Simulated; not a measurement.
Os+, configuration [Xe] 4f14 5d5 6s1 6p1 (not the ground configuration). Method: scalar-relativistic Kohn-Sham, LDA (Slater exchange, Perdew-Wang correlation), spin-polarised, spherical densities, finite nucleus; open shells are filled with parallel spins first (spin-orbit coupling, left out, can overturn this in heavy ions); Fermi nuclear charge, rms radius 5.4126 fm; computed with a radial shooting solver on a logarithmic mesh with Libxc functionals.

Normalised radial functions P(r) = r R(r), r in bohr:

```
   r/bohr * 5p up, o 4f down, + 6s down (the largest magnitude, 1.35, reaches the edge; | marks zero, & curves that meet)
 0.001421                             &+
 0.001941                             &+
 0.002631                             &+
 0.003594                             &+
  0.00491                             o&
 0.006654                             o&
  0.00909                             o&
  0.01232                             o+*
  0.01683                             o+ *
  0.02281                             &   *
  0.03116                            +o    *
  0.04223                           + o    *
   0.0577                           + |o  *
  0.07819                             & o
   0.1068                        *    | +  o
   0.1448                     *       |  +     o
   0.1978                          *  |+              o
   0.2702                          +  |     *                o
   0.3662                         +   |          *               o
   0.5003                             +   *                     o
    0.678                  *          |     +             o
   0.9263        *                    |     +      o
    1.255          *                + |     o
    1.715                  *+         | o
    2.324               +         *   |o
    3.175                  +         *o
    4.303                       +     &
    5.879                           + &
    7.968                             &
    10.89                             &
```

5p up: eigenvalue -64.399 eV, 3 radial nodes at r = 0.0764, 0.222, 0.548 bohr, <r> = 1.17 bohr, 90 % of the charge inside 1.70 bohr. 4f down: eigenvalue -64.235 eV, 0 radial nodes, <r> = 0.554 bohr, 90 % of the charge inside 0.903 bohr. 6s down (empty): eigenvalue -13.062 eV, 5 radial nodes at r = 0.0210, 0.0839, 0.217, 0.495, 1.19 bohr, <r> = 2.75 bohr, 90 % of the charge inside 4.04 bohr.

Time and hardware: the calculation behind this needed 0.23 s on one thread (processor not recorded).
